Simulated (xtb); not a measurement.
Al2Cl2F4, singlet, geometry from GFN2-xTB (such geometries of metal compounds can be far from the true shape). Base run: GFN2-xTB (xtb).

Input for xtb:
```
$ xtb mol.xyz --gfn 2 --json

# file mol.xyz
8

Al     1.45964656    -0.00886966     0.00954025
Al    -1.45964656     0.00886966    -0.00954025
Cl     0.00973733     1.60173173    -0.00065421
F      2.23181311    -0.01297337     1.45524415
F      2.25063673    -0.01426459    -1.42594686
Cl    -0.00973733    -1.60173173     0.00065421
F     -2.25063673     0.01426459     1.42594686
F     -2.23181311     0.01297337    -1.45524415
```

Variants of this job, named by their change:

```
change          ΔE vs base (kcal/mol)  HOMO-LUMO gap (eV)  G_solv (kcal/mol)  SCF cycles
--------------  ---------------------  ------------------  -----------------  ----------
base                            0.000                8.82                  -          12
etemp = 3000                    0.000                8.82                  -          12
acc = 0.1                       0.000                8.82                  -          15
alpb = benzene                  -4.56                8.71              -4.64          13
alpb = toluene                  -4.54                8.71              -4.62          13
acc = 1000                      0.113                8.87                  -           7
alpb = ch2cl2                   -5.12                8.66              -5.31          14
```

ALPB and GBSA are two models with their own fitted parameters for each solvent, which aren't always the measured dielectric constant.
